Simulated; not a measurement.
The gradient vanishes at this geometry of MoH5.

```xyz
6

Mo    -0.2715     0.0000     0.0000
H      0.5859     0.0000     1.4007
H      0.5859     0.0000    -1.4007
H      1.3443     0.0000     0.0000
H     -1.1224     1.4530     0.0000
H     -1.1224    -1.4530     0.0000
```
Charge 0, spin multiplicity 2.

### Question
Is this stationary point a minimum or a saddle point for MP2/def2-TZVP with def2 ECPs, unrestricted, no frozen orbitals? Give the evidence from the Hessian.

### Answer
First-order saddle, 259i cm⁻¹. Harmonic wavenumbers (cm⁻¹): 259i, 207, 367, 891, 932, 1001 (the lowest ones). The lowest imaginary mode moves mainly H6, H5. Stepping along it and relaxing lowers the energy by 2.73 kcal/mol: the bonds are kept, in a shape that is five-coordinate with largest angles of 115° and 115° (that point against this one: sorted bond angles differing by up to 46°), and the point group is then Cs (first-order saddle, 453i cm⁻¹). Further pushes lead 1.83 kcal/mol lower still, to a minimum (same bonds, five-coordinate with largest angles of 116° and 114°; Cs). At the final point <S²> of the reference = 0.80. Spin–orbit coupling is left out, which matters for heavy atoms. The multiplicity was held at 2; other spin states were not compared, and one may lie lower.
